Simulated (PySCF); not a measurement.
(E)-3-methoxyprop-2-en-1-amine (C₄H₉NO), SMILES C(/OC)=C\CN. Atoms are numbered in the order given.

```xyz
15

C      2.4814    -0.1513     0.2750
O      1.6439    -1.0721    -0.3645
C      0.3194    -0.8673    -0.2807
C     -0.3353     0.1195     0.3488
C     -1.8328     0.2330     0.3269
N     -2.3683     1.3980    -0.3614
H      3.5141    -0.4799     0.1019
H      2.3514     0.8669    -0.1343
H      2.2889    -0.1164     1.3625
H     -0.2232    -1.6530    -0.8180
H      0.2140     0.9024     0.8825
H     -2.2236     0.2476     1.3594
H     -2.2584    -0.6741    -0.1361
H     -1.9708     1.4455    -1.2989
H     -2.0617     2.2492     0.1075
```
Charge 0, spin multiplicity 1.

Coordinates come from a PBE0-D3(BJ)/def2-SVP optimisation. Other conformers were not sampled.

Computed with ωB97X/def2-TZVP in PySCF.

ESP charges are fitted to the potential on shells at 1.4 to 2.0 van der Waals radii. Atomic charges (e):

```tsv
atom	IAO	ESP fit	meta-Löwdin	Mulliken
C1	-0.19	-0.18	-0.11	-0.21
O2	[?]	-0.22	-0.33	-0.28
C3	0.07	0.07	0.09	0.05
C4	-0.27	-0.56	-0.24	-0.25
C5	-0.13	0.51	-0.09	-0.09
N6	[?]	-1.03	-0.51	-0.49
H7	0.16	0.13	0.13	0.14
H8	0.13	0.11	0.10	0.12
H9	0.13	0.11	0.10	0.12
H10	[?]	0.13	0.12	0.13
H11	[?]	0.19	0.10	0.12
H12	0.14	0.00	0.11	0.11
H13	0.13	-0.01	0.10	0.10
H14	[?]	0.38	0.21	0.21
H15	[?]	0.37	0.21	0.20
```

### Question
Some entries are withheld; supply them. (An estimate is asked for; the answer gives what the named calculation found.)

### Answer

- O2, IAO: -0.33
- N6, IAO: -0.59
- H10, IAO: 0.15
- H11, IAO: 0.13
- H14, IAO: 0.24
- H15, IAO: 0.24

### Question
Give the Mayer and Wiberg (Löwdin basis) orders of the bonds. (The exact figures need the calculation; the answer reports its results.)

### Answer

```json
[
 {"bond": "C1–O2", "Mayer": "0.94", "Wiberg": "1.48"},
 {"bond": "O2–C3", "Mayer": "1.13", "Wiberg": "1.65"},
 {"bond": "C3–C4", "Mayer": "1.79", "Wiberg": "2.01"},
 {"bond": "C4–C5", "Mayer": "0.98", "Wiberg": "1.25"},
 {"bond": "C5–N6", "Mayer": "0.98", "Wiberg": "1.46"},
 {"bond": "C1–H7", "Mayer": "0.98", "Wiberg": "0.93"},
 {"bond": "C1–H8", "Mayer": "0.97", "Wiberg": "0.93"},
 {"bond": "C1–H9", "Mayer": "0.97", "Wiberg": "0.93"},
 {"bond": "C3–H10", "Mayer": "0.98", "Wiberg": "0.84"},
 {"bond": "C4–H11", "Mayer": "0.95", "Wiberg": "0.82"},
 {"bond": "C5–H12", "Mayer": "0.98", "Wiberg": "0.86"},
 {"bond": "C5–H13", "Mayer": "0.99", "Wiberg": "0.85"},
 {"bond": "N6–H14", "Mayer": "0.94", "Wiberg": "0.96"},
 {"bond": "N6–H15", "Mayer": "0.95", "Wiberg": "0.96"}
]
```
